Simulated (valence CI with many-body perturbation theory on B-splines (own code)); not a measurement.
**Bh XCIV: E2, M1 decay**

Computed by configuration interaction combined with many-body perturbation theory (CI+MBPT): four valence electrons over a frozen Dirac-Fock core [Ne], radial functions for each j: 11 s, 11 p, 10 d, 8 f, 5 g, 2 h, with the one-electron correlation potential Σ1 (screened to all orders), the two-electron term Σ2, the three-electron term Σ3, Breit, model QED; selected single and double excitations, second order for the rest, scaled by the run's own slope (own B-spline code, finite nucleus).

The last digits are not significant, and no measured levels were compared; by estimate large intervals hold to a few tenths of a per cent, small ones and those within an open d or f shell to about a per cent. Among the levels kept, up to 690 cm⁻¹ of a level comes from second order outside the variational space, and about a tenth of that is noise between levels of different J, which matters for small intervals.

Lines 1 to 46 of 46 in falling wavelength, among levels below 67192 × 10³ cm⁻¹, chosen from the decays that carry over 1 % of a level's rate. Wavelengths and rates use the calculated energies. Electric multipoles are in the length gauge, E1 and E2 with the static RPA response of the core. Weak lines are less certain than strong ones. Lines between different terms over intervals too small for the method are left out, as are lines whose strength nearly cancels. The highest levels of a list are the least certain.

Levels are named by their leading jj configuration (3d3/2^4 stands for four electrons in 3d with j = 3/2), which in mixed levels can hold well under half, so a name can repeat and another be missing. Letters in brackets count levels of one name in rising energy.

```csv
λ vac (Å),Upper,Lower,Type,A (s⁻¹),Branch %
5.544,(3s 3p1/2 3p3/2 3d5/2) J=4 [a],(3s 3p1/2^2 3d5/2) J=3,M1,5.30e+10,10.4
5.479,(3s 3p1/2 3p3/2 3d3/2) J=0,(3s 3p1/2^2 3d3/2) J=1,M1,5.46e+10,8.8
5.472,(3s 3p1/2 3p3/2 3d3/2) J=1 [a],(3s 3p1/2^2 3d3/2) J=1,M1,5.13e+10,2.1
5.457,(3s 3p1/2 3p3/2 3d5/2) J=5,(3s 3p1/2^2 3d5/2) J=3,E2,6.87e+09,11.6
5.433,(3s 3p1/2 3p3/2 3d5/2) J=1 [a],(3s 3p1/2^2 3d5/2) J=2,M1,4.89e+10,1.2
5.418,(3s^2 3p3/2 3d5/2) J=4,(3s^2 3p1/2 3d5/2) J=3,M1,5.03e+10,47.0
5.418,(3s^2 3p3/2 3d5/2) J=4,(3s^2 3p1/2 3d5/2) J=3,E2,2.91e+09,2.7
5.414,(3s 3p1/2 3p3/2 3d3/2) J=4,(3s 3p1/2^2 3d3/2) J=2,E2,7.62e+09,3.1
5.408,(3s^2 3p3/2 3d5/2) J=4,(3s^2 3p1/2 3d5/2) J=2,E2,5.43e+09,5.1
5.389,(3s^2 3p1/2 3p3/2) J=1,(3s^2 3p1/2^2) J=0,M1,6.62e+10,100.0
5.366,(3s^2 3p3/2 3d5/2) J=2,(3s^2 3p1/2 3d5/2) J=2,M1,3.91e+10,2.0
5.360,(3s^2 3p1/2 3p3/2) J=2,(3s^2 3p1/2^2) J=0,E2,7.19e+09,100.0
5.352,(3s^2 3p3/2^2) J=2,(3s^2 3p1/2 3p3/2) J=2,M1,5.03e+10,18.7
5.352,(3s^2 3p3/2^2) J=2,(3s^2 3p1/2 3p3/2) J=2,E2,1.27e+10,4.7
5.323,(3s^2 3p3/2^2) J=2,(3s^2 3p1/2 3p3/2) J=1,M1,5.04e+10,18.7
5.323,(3s^2 3p3/2^2) J=2,(3s^2 3p1/2 3p3/2) J=1,E2,5.48e+09,2.0
5.278,(3s^2 3p3/2^2) J=0,(3s^2 3p1/2 3p3/2) J=2,E2,1.90e+10,8.8
5.257,(3s^2 3p3/2 3d5/2) J=1,(3s^2 3p1/2 3d5/2) J=2,M1,5.12e+10,1.6
5.250,(3s^2 3p3/2^2) J=0,(3s^2 3p1/2 3p3/2) J=1,M1,1.04e+11,47.9
4.180,(3s 3p1/2 3p3/2 3d3/2) J=4,(3s^2 3p1/2 3p3/2) J=2,E2,1.73e+10,7.0
4.160,(3s 3p1/2 3d3/2^2) J=3,(3s^2 3p1/2 3d3/2) J=2,E2,2.86e+10,2.9
4.147,(3s 3p1/2^2 3d3/2) J=2,(3s^2 3p1/2^2) J=0,E2,2.18e+10,13.5
4.135,(3p1/2^2 3d3/2^2) J=2,(3s 3p1/2^2 3d3/2) J=2,E2,4.22e+10,7.2
4.117,(3p1/2^2 3d3/2^2) J=2,(3s 3p1/2^2 3d3/2) J=1,E2,1.93e+10,3.3
4.088,(3p1/2^2 3d3/2 3d5/2) J=1,(3s 3p1/2^2 3d5/2) J=3,E2,2.99e+10,1.1
4.076,(3p1/2^2 3d3/2^2) J=0,(3s 3p1/2^2 3d3/2) J=2,E2,6.51e+10,12.0
3.593,(3s 3p1/2 3p3/2 3d5/2) J=1 [a],(3s^2 3p1/2 3p3/2) J=1,E2,5.94e+10,1.4
3.584,(3s 3p1/2 3d5/2^2) J=4 [b],(3s^2 3p1/2 3d5/2) J=3,E2,1.17e+11,2.4
3.584,(3p1/2^2 3d3/2 3d5/2) J=3,(3s 3p1/2^2 3d3/2) J=2,E2,3.84e+10,1.6
3.577,(3s 3p1/2 3d5/2^2) J=3 [b],(3s^2 3p1/2 3d5/2) J=2,E2,1.00e+11,1.4
3.574,(3s 3p1/2^2 3d5/2) J=2,(3s^2 3p1/2^2) J=0,E2,7.80e+10,3.3
3.573,(3s 3p1/2 3d5/2^2) J=2 [b],(3s^2 3p1/2 3d5/2) J=3,E2,9.29e+10,1.5
3.573,(3s 3p1/2 3d3/2 3d5/2) J=2 [b],(3s^2 3p1/2 3d3/2) J=2,E2,6.48e+10,1.1
3.571,(3p1/2^2 3d5/2^2) J=2,(3s 3p1/2^2 3d5/2) J=2,E2,9.87e+10,2.0
3.570,(3p1/2^2 3d3/2 3d5/2) J=3,(3s 3p1/2^2 3d3/2) J=1,E2,2.45e+10,1.0
3.566,(3s 3p1/2 3d5/2^2) J=1 [a],(3s^2 3p1/2 3d5/2) J=2,E2,8.67e+10,1.3
3.564,(3p1/2^2 3d5/2^2) J=4,(3s 3p1/2^2 3d5/2) J=3,E2,8.01e+10,1.8
3.563,(3s 3p1/2 3d5/2^2) J=0,(3s^2 3p1/2 3d5/2) J=2,E2,6.79e+10,1.2
3.563,(3s 3p1/2 3d3/2 3d5/2) J=1 [b],(3s^2 3p1/2 3d3/2) J=2,E2,7.31e+10,1.5
3.560,(3p1/2^2 3d3/2 3d5/2) J=4,(3s 3p1/2^2 3d3/2) J=2,E2,5.77e+10,2.2
3.557,(3s 3p1/2 3d3/2 3d5/2) J=0,(3s^2 3p1/2 3d3/2) J=2,E2,7.95e+10,1.7
3.552,(3p1/2^2 3d3/2 3d5/2) J=2,(3s 3p1/2^2 3d3/2) J=1,E2,4.24e+10,1.7
3.541,(3p1/2^2 3d3/2 3d5/2) J=1,(3s 3p1/2^2 3d3/2) J=1,E2,5.75e+10,2.1
3.528,(3p1/2^2 3d5/2^2) J=0,(3s 3p1/2^2 3d5/2) J=2,E2,1.31e+11,2.3
2.187,(3s 3p1/2^2 4p1/2) J=0,(3s 3p1/2^2 3p3/2) J=2,E2,1.91e+12,1.4
2.180,(3s^2 3p1/2 4p1/2) J=0,(3s^2 3p1/2 3p3/2) J=2,E2,1.98e+12,1.5
```

The calculation behind this needed 97 s on one thread of Arm Neoverse V2. The host was shared with other jobs.
